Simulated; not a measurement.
All-electron atom: Mg II in [He] 2s2 2p4 3s1 3d2 (not the ground configuration). Calculated with a radial shooting solver on a logarithmic mesh with Libxc functionals: scalar-relativistic Kohn-Sham, exchange-only PBE, spin-unpolarised, spherical densities, finite nucleus; Fermi nuclear charge, rms radius 3.057 fm.

Normalised radial functions P(r) = r R(r), r in bohr:

r             1s
0.006078  0.4592
0.007851  0.5801
0.01014   0.7283
0.013     0.9010
0.01679   1.1111
0.02169   1.3522
0.02779   1.6093
0.0359    1.8854
0.04637   2.1482
0.05942   2.3565
0.07676   2.4793
0.09915   2.4619
0.1271    2.2793
0.1641    1.9193
0.212     1.4345
0.2717    0.9367
0.3509    0.4999
0.4533    0.2092
0.5809    0.0669
0.7504    0.0140
0.9616    0.0019
1.242     0.0001
1.605     0.0000
2.056     0.0000
2.656     0.0000
3.431     0.0000
4.397     0.0000
5.68      0.0000
7.337     0.0000
9.402     0.0000
12.14     0.0000

1s: eigenvalue -1323.4 eV, 0 radial nodes, <r> = 0.130 bohr, 90 % of the charge inside 0.233 bohr.

The run behind this took 0.06 s of wall time on one thread of Intel Xeon Platinum 8488C. The host was shared, so the time is rough.
